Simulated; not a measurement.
Results of a calculation; reference values are marked as such.
Species: Tb3+. Configuration: [Kr] 4d10 4f8 5s1 5p6 5f1 (not the ground configuration). Code: a radial shooting solver on a logarithmic mesh with Libxc functionals. Model: scalar-relativistic Kohn-Sham, r2SCAN, spin-polarised, spherical densities, finite nucleus; open shells are filled with parallel spins first (spin-orbit coupling, left out, can overturn this in heavy ions); meta-GGA in the generalised Kohn-Sham scheme; Fermi nuclear charge, rms radius 5.06 fm.

Normalised radial functions P(r) = r R(r), r in bohr:

r           5p up    5f up
0.003128   0.0076   0.0000
0.004273   0.0128   0.0000
0.005837   0.0215   0.0000
0.007911   0.0351   0.0000
0.01081    0.0569   0.0000
0.01476    0.0891   0.0000
0.02017    0.1329   0.0001
0.02756    0.1840   0.0002
0.03765    0.2274   0.0007
0.05143    0.2317   0.0019
0.0697     0.1583   0.0051
0.09523   -0.0177   0.0125
0.1301    -0.2395   0.0280
0.1777    -0.3398   0.0559
0.2428    -0.1446   0.0967
0.3317     0.2762   0.1417
0.4532     0.5130   0.1701
0.6142     0.2160   0.1584
0.839     -0.4538   0.0959
1.146     -0.9334  -0.0131
1.566     -0.8840  -0.1569
2.139     -0.4936  -0.3181
2.923     -0.1598  -0.4729
3.993     -0.0271  -0.5267
5.411     -0.0021  -0.4087
7.393     0.0000  -0.1849
10.1      0.0000  -0.0399
13.8      0.0000  -0.0033

5p up: eigenvalue -62.747 eV, 3 radial nodes at r = 0.0928, 0.272, 0.684 bohr, <r> = 1.45 bohr, 90 % of the charge inside 2.09 bohr. 5f up: eigenvalue -11.719 eV, 1 radial node at r = 1.11 bohr, <r> = 4.26 bohr, 90 % of the charge inside 6.26 bohr.

The calculation behind this took 0.32 s (wall time) on one thread (processor not recorded).
